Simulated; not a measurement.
All-electron atom: the hafnium ion Hf2+ in [Xe] 4f14 5d2. All-electron calculation, Dirac Kohn-Sham, PBEsol, spin-unpolarised, spherical densities, finite nucleus; open shells fill j = l - 1/2 first; Fermi nuclear charge, rms radius 5.347 fm. Program: a radial shooting solver on a logarithmic mesh with Libxc functionals.

Spin-orbit splittings of the eigenvalues, e(l+1/2) - e(l-1/2), with zeta = 2 splitting/(2l+1) and mean radii in bohr:

shell,occ.,splitting (eV),zeta (eV),<r> j=l-1/2,<r> j=l+1/2
2p,6,1191,794.1,0.06613,0.07386
3p,6,255.2,170.1,0.1981,0.2125
3d,10,55.69,22.27,0.1864,0.1908
4p,6,58.49,38.99,0.4746,0.5076
4d,10,10.71,4.285,0.5286,0.5402
4f,14,1.745,0.4987,0.6703,0.6830
5p,6,7.801,5.201,1.265,1.373
5d,2,0.5795,0.2318,2.078,2.139

Cost: the calculation behind this took 0.16 s on one thread (processor not recorded).
